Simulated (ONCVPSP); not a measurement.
What the settings do to the ONCV potential of mendelevium (Md)

Base potential:

```json
{"Element": "mendelevium (Md)", "Generator": "ONCVPSP 4.0.1", "Type": "optimised norm-conserving Vanderbilt (ONCV)", "Functional": "PBE", "Relativity": "scalar-relativistic", "Frozen core": "[Xe] 4f14 5d10", "Valence charge": "23", "Reference configuration": "5f13 6s2 6p6 7s1 (charge +1)", "Partial waves": "6s+7s: rc 2.15 bohr, ncon 5, nbas 8, qcut 6.5 1/bohr, 2 projectors; 6p: rc 1.85 bohr, ncon 4, nbas 9, qcut 6.8 1/bohr, 2 projectors, debl 4 Ha; d scattering state at 0.08 Ha: rc 1.65 bohr, ncon 3, nbas 7, qcut 5.9 1/bohr, 2 projectors, debl 1.7 Ha; 5f: rc 1.55 bohr, ncon 4, nbas 9, qcut 11 1/bohr, 3 projectors, debl 1.8 Ha", "Local potential": "polynomial inside 1.50 bohr (lpopt 5, dvloc0 0 Ha)", "Core correction": "none"}
```

In the d channel the program set the typed energies aside and used 0.050, 1.750 Ha.

All-electron outer shells of the reference configuration (PBE, scalar-relativistic, ld1.x):

```
shell  level (eV)  outermost node (bohr)  outermost maximum (bohr)
   6s      -68.98                   0.65                      1.12
   6p      -32.20                   0.75                      1.38
   5f      -12.31                   0.36                      0.81
   7s       -9.68                   1.47                      2.96
```

Cutoffs, loose and tight: the cutoffs (Ha) at which the residual kinetic energy of the hardest occupied pseudo-wave falls to 1 and 0.1 mHa per electron. They do not see the model core or the augmentation charge, which bear on the density cutoff. Test errors are all-electron minus pseudo excitation energies from the reference, over the configurations 5f13 6s2 6p6 7s2; 5f13 6s2 6p6 7s0; 5f12 6s2 6p6 7s0; 5f13 6s2 6p5 7s2. A dash means not determined; rows that change the core or the reference have their own tests.

A true bound ghost makes a file unfit for plane-wave use even where its test errors are small: the radial tests pick states by their node count and pass the ghost by.

```tsv
change	outcome	cutoff, loose	cutoff, tight	bound ghosts	GHOST(+) flags above zero	largest test error (meV)
base	generated, projector energies reset by the program	50 Ha	55 Ha	none	s, p	-63
d: nbas 8	generated, projector energies reset by the program	50 Ha	55 Ha	none	s, p	-63
all radii scaled by about 0.95 (s 2.04, p 1.76, d 1.56, f 1.46 bohr); local potential polynomial inside 1.42 bohr (lpopt 5, dvloc0 0 Ha)	generated, projector energies reset by the program	52 Ha	58 Ha	none	s, p	-64
core [Xe] 4f14 5d10 6s2, valence charge 21; reference 5f13 6p6 7s2; waves now 7s: rc 3.15 bohr, ncon 4, nbas 8, qcut 2.1 1/bohr, 1 projector; 6p: rc 2.50 bohr, ncon 4, nbas 9, qcut 4.5 1/bohr, 2 projectors, debl 2.2 Ha; d scattering state at 0.47 Ha: rc 2.60 bohr, ncon 3, nbas 7, qcut 3.4 1/bohr, 1 projector; 5f: rc 1.55 bohr, ncon 4, nbas 9, qcut 11.8 1/bohr, 2 projectors, debl 2.1 Ha; local potential polynomial inside 1.00 bohr (lpopt 5, dvloc0 0 Ha)	generated, projector energies reset by the program	54 Ha	60 Ha	s, p, d	none	+197
fully relativistic	generated, projector energies reset by the program	50 Ha	55 Ha	none	s, p3/2	+12
local potential polynomial inside 1.50 bohr (lpopt 5, dvloc0 4.5 Ha)	generated, projector energies reset by the program	50 Ha	55 Ha	none	s	-63
```

Cost: 6 timed runs behind this needed 6.7 to 14 s of wall time each (median 8.5 s), on one thread (processor not recorded).
